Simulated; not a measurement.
Results of a calculation; reference values are marked as such.
Coulomb parameter of the 3d shell of the nickel ion Ni+ in the model configuration [Ar] 3d8 4s1, as a second difference U = [E(n + 1) + E(n - 1) - 2 E(n)] / (1)^2 with all orbitals relaxed. "Bare": the charge of the atom changes with n. "Screened": the 4s shell takes up the change at fixed total charge, which measures U(3d,3d) + U(4s,4s) - 2 U(3d,4s). Code: a radial shooting solver on a logarithmic mesh with Libxc functionals. Model: Dirac Kohn-Sham, LDA (Slater exchange, Perdew-Wang correlation), spin-unpolarised, spherical densities, finite nucleus; open shells are shared between the two j in proportion to 2j + 1; Fermi nuclear charge, rms radius 3.7757 fm. Estimate both.

Answer. U(bare) = 15.293 eV, U(screened by 4s) = 3.769 eV.

Cost: 5 timed runs behind this took 0.18 to 0.22 s of wall time each (median 0.19 s), on one thread (processor not recorded).
